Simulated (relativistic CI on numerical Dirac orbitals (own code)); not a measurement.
Radial parameters of Pa⁴⁵⁺

Calculated at this level of theory: Dirac-Coulomb-Breit CI, KLI orbitals optimised for each configuration, QED by a radiative potential, unscaled Slater integrals (own radial code, finite nucleus).

Slater integrals F^k, G^k are unscaled and averaged over j, outside the closed core [Ar] 3d10; ζ comes from projecting the Hamiltonian with its Breit term on Σ l·s of the shell.

- 4s²4p⁶4d⁹4f: ζ(4d) = 163410, F^2(4d,4f) = 311120, F^4(4d,4f) = 201900, G^1(4d,4f) = 311000, G^3(4d,4f) = 216970, G^5(4d,4f) = 160190, ζ(4f) = 33344 cm⁻¹; <r>(4d) = 0.3241, <r^2>(4d) = 0.1203, <r>(4f) = 0.3004, <r^2>(4f) = 0.1023 (bohr units).
- 4s²4p⁵4d¹⁰4f: ζ(4p) = 1.3862e+06, F^2(4p,4f) = 315990, G^2(4p,4f) = 246580, G^4(4p,4f) = 181990, ζ(4f) = 33240 cm⁻¹; <r>(4p) = 0.3215, <r^2>(4p) = 0.1174, <r>(4f) = 0.3005, <r^2>(4f) = 0.1024 (bohr units).
- 4s4p⁶4d¹⁰4f: G^3(4s,4f) = 225050, ζ(4f) = 33546 cm⁻¹; <r>(4s) = 0.3069, <r^2>(4s) = 0.1062, <r>(4f) = 0.3003, <r^2>(4f) = 0.1023 (bohr units).

Averages of the first 10 configurations, taken without configuration mixing, which lowers the lowest level and can move excited configurations by several eV; other configurations of the list can lie among them:

| Configuration | Parity | States | Average energy above the lowest level (eV) |
| --- | --- | --- | --- |
| 4s²4p⁶4d¹⁰ | even | 1 | 0.1 |
| 4s²4p⁶4d⁹4f | odd | 140 | 315.6 |
| 4s²4p⁵4d¹⁰4f | even | 84 | 689.7 |
| 4s4p⁶4d¹⁰4f | odd | 28 | 1024.1 |
| 4s²4p⁶4d⁹5s | even | 20 | 752.5 |
| 4s²4p⁶4d⁹5p | odd | 60 | 893.8 |
| 4s²4p⁶4d⁹5d | even | 100 | 1053.1 |
| 4s²4p⁵4d¹⁰5s | odd | 12 | 1127.7 |
| 4p⁶4d¹⁰4f² | even | 91 | 2051.7 |
| 4p⁶4d⁹4f³ | odd | 3640 | 2368.2 |

The run behind this took 3.2 s of wall time on one thread of Arm Neoverse N1. The host was shared, so the time is rough.
